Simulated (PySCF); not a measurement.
Bonds: B1-O2 1.638 Å, O2-C3 1.421 Å, O2-C4 1.421 Å. B1 carries H11, H12, H13; C3 carries H5, H6, H7; C4 carries H8, H9, H10.

- GIAO KT2/pcSseg-1 shieldings
- geometry from PBE0-D3(BJ)/def2-SVP
- program: PySCF 2.14
- a single conformation, in vacuum, relativity neglected, rapidly exchanging positions averaged

Chemical shifts δ = σref − σ; ¹³C (σref 183.22), ¹H (σref 31.18) vs TMS; BF3·OEt2 for ¹¹B (σref 99.90); H2O for ¹⁷O (σref 330.66), all at this level.

```json
{"atoms": "H5/H6/H7/H8/H9/H10", "nucleus": "¹H", "count": "6", "δ (ppm)": "3.42"}
{"atoms": "C3/C4", "nucleus": "¹³C", "count": "2", "δ (ppm)": "69.2"}
{"atoms": "O2", "nucleus": "¹⁷O", "count": "1", "δ (ppm)": "?"}
{"atoms": "H11/H12/H13", "nucleus": "¹H", "count": "3", "δ (ppm)": "?"}
{"atoms": "B1", "nucleus": "¹¹B", "count": "1", "δ (ppm)": "2.6"}
```

Fill in the missing shifts.

## Answers


- H11/H12/H13: 3.23 ppm, hydrogen on a boron bonded to O
- O2: 20.1 ppm, oxygen bonded to 2 C, B

Hydrogens on boron are broadened and split by ¹¹B (spin 3/2, 80 %) and 10B (spin 3). Shifts are as computed. Against solution values, carbons near 30 ppm lie about +2 ppm off and those near 130 ppm about -5 ppm. Of 1211 compounds with measured shifts, 218 miss one by over three times the rms of a fit or turn the order of signals round; such compounds aren't used in these exercises. Experimental scales use liquid or dissolved standards, which lie at an offset from isolated H2O (liquid H2O: subtract about 36 ppm).

Timing: the KT2/pcSseg-1 NMR shielding run behind this (13 atoms in its input) needed 28 s of wall time on one thread of AMD EPYC, with a peak memory of 0.51 GiB. The host was shared with other jobs, which can slow a run.
